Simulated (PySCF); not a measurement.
**$^{19}$F shieldings along a series**

GIAO PBE0/pcSseg-1 on GFN2-xTB geometries (PySCF, gas phase, non-relativistic):

```csv
SMILES,Hirshfeld charge (e) of F,σ(F) (ppm)
C/N=C/C1([Si@H](F)N[SiH3])CC1,-0.202,347.6
F[Si@H](N[SiH3])C1(C[SiH3])CC1,-0.203,347.6
C=CC1([Si@@H](F)N[SiH3])CC1,-0.203,356.6
N#CCC1([Si@H](F)N[SiH3])CC1,-0.194,357.5
CNC1([Si@@H](F)N[SiH3])CC1,-0.205,348.3
C#CC1([Si@@H](F)N[SiH3])CC1,-0.203,354.3
F[Si@H](N[SiH3])C1(N[SiH3])CC1,-0.214,326.2
```

**Question.** Fit σ(F) as a line in the Hirshfeld charge of F. How well does it hold?

**Answer.** σ = 669.9 + 1580.8 x, with x in e; correlation +0.87, rms deviation 4.9 ppm, largest 7.6 ppm at `C=CC1([Si@@H](F)N[SiH3])CC1`. A charge says how many electrons sit at the atom, not how easily they circulate, so such a line holds only within like compounds.

**Question.** A further member, `CC1([Si@H](F)N[SiH3])CC1`, has x = -0.201. What does the line predict, and what does the calculation give?

**Answer.** The line gives 352.2 ppm; the calculation 354.2 ppm, a difference of 2.0 ppm, within the usual scatter of the fit.

Timing: 8 timed runs behind this (PBE0/pcSseg-1 NMR shielding; inputs of 19 to 23 atoms) took 64 s to 2.2 min of wall time each (median 97 s), on one thread of Arm Neoverse N1. The hosts were shared with other jobs, which can slow a run.
